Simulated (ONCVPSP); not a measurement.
# An odd input for ONCVPSP 4.0.1 (F (Z = 9))

Command:

```bash
oncvpsp.x < F.dat > F.out
```

Input:

```
# ATOM AND REFERENCE CONFIGURATION
# atsym  z   nc   nv     iexc    psfile
  F 9.00    1    2  -116133      upf
#
#   n    l    f
    1    0    2.00
    2    0    1.50
    2    1    5.50
#
# PSEUDOPOTENTIAL AND OPTIMIZATION
# lmax
    2
#
#   l,   rc,      ep,       ncon, nbas, qcut
    0    0.75    0.00    4    7    7.90
    1    1.90    0.00    4   11    6.80
    2    1.80    0.36    3    7    5.20
#
# LOCAL POTENTIAL
# lloc, lpopt,  rc(5),   dvloc0
    4    3    0.70   -1.00
#
# VANDERBILT-KLEINMAN-BYLANDER PROJECTORs
# l, nproj, debl
    0    2    1.60
    1    3    2.70
    2    3    3.30
#
# MODEL CORE CHARGE
# icmod, fcfact, rcfact
    1    0.20    0.00
#
# LOG DERIVATIVE ANALYSIS
# epsh1, epsh2, depsh
   -3.00    5.00    0.02
#
# OUTPUT GRID
# rlmax, drl
    6.00    0.01
#
# TEST CONFIGURATIONS
# ncnf
    4
# nvcnf
#   n    l    f
    2
    2    0    2.00
    2    1    5.00
#
    2
    2    0    2.00
    2    1    4.00
#
    2
    2    0    2.00
    2    1    3.00
#
    2
    2    0    2.00
    2    1    2.00
#
```

This is an input that runs to its end, with one change: nbas of l = 1 set to 11. The unchanged file is no sound one. Note: no bound ghost flagged; GHOST(+) flagged for p at 45.0 eV.

Q: How does the run end?

A: The program refuses the input: "test_data: must have ncon+2 <= nbas <= ncon+5, l= 1".

```
ONCVPSP  (Optimized Norm-Conservinng Vanderbilt PSeudopotential)
scalar-relativistic version 4.0.1

test_data: must have ncon+2 <= nbas <= ncon+5, l=   1
ERROR: test_data found   1 ERROR; stopping
```
